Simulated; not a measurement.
Species: U VIII. Configuration: [Hg] 6p5.

All-electron calculation, Dirac Kohn-Sham, PBE, spin-unpolarised, spherical densities, finite nucleus; open shells are shared between the two j in proportion to 2j + 1; Fermi nuclear charge, rms radius 5.8571 fm. Program: a radial shooting solver on a logarithmic mesh with Libxc functionals.

Energy parts (hartree):
part                       energy
total                 -28054.8267
kinetic                34307.2858
electron-nucleus      -72065.2120
Hartree                10178.1419
exchange-correlation    -475.0424

Orbitals (lengths in bohr, moments of r in powers of bohr):
| orbital | occ. | eigenvalue (hartree) | <r> |
|---|---|---|---|
| 1s1/2 | 2 | -4253.264 | 0.01366 |
| 2s1/2 | 2 | -797.1880 | 0.05656 |
| 2p1/2 | 2 | -769.6494 | 0.04577 |
| 2p3/2 | 4 | -629.0288 | 0.05599 |
| 3s1/2 | 2 | -203.8129 | 0.1472 |
| 3p1/2 | 2 | -191.1050 | 0.1382 |
| 3p3/2 | 4 | -158.7072 | 0.1566 |
| 3d3/2 | 4 | -138.2717 | 0.1351 |
| 3d5/2 | 6 | -131.6967 | 0.1405 |
| 4s1/2 | 2 | -54.45975 | 0.3201 |
| 4p1/2 | 2 | -48.69819 | 0.3183 |
| 4p3/2 | 4 | -40.24732 | 0.3547 |
| 4d3/2 | 4 | -30.98837 | 0.3515 |
| 4d5/2 | 6 | -29.43302 | 0.3624 |
| 4f5/2 | 6 | -17.27294 | 0.3517 |
| 4f7/2 | 8 | -16.86734 | 0.3571 |
| 5s1/2 | 2 | -14.68933 | 0.6661 |
| 5p1/2 | 2 | -12.44013 | 0.6919 |
| 5p3/2 | 4 | -10.41908 | 0.7684 |
| 5d3/2 | 4 | -7.08382 | 0.8534 |
| 5d5/2 | 6 | -6.77593 | 0.8790 |
| 6s1/2 | 2 | -4.71984 | 1.381 |
| 6p1/2 | 1.66667 | -3.98483 | 1.491 |
| 6p3/2 | 3.33333 | -3.53955 | 1.643 |

The highest occupied level is 6p3/2 at -96.316 eV. For comparison, the ionisation energy in NIST's Atomic Spectra Database is 101 eV (theoretical). In exact Kohn-Sham theory the highest level is minus the ionisation energy, but local and semilocal functionals leave it too shallow, through self-interaction and a potential that decays too fast; potentials with the right tail come closer. The electron density at the nucleus is 6.135e+06 e/bohr^3.

Beside tabulated values, note that spin-unpolarised runs miss the spin-polarisation part of the exchange energy of open shells.

Timing: the run behind this took 0.19 s of wall time on one thread (processor not recorded).
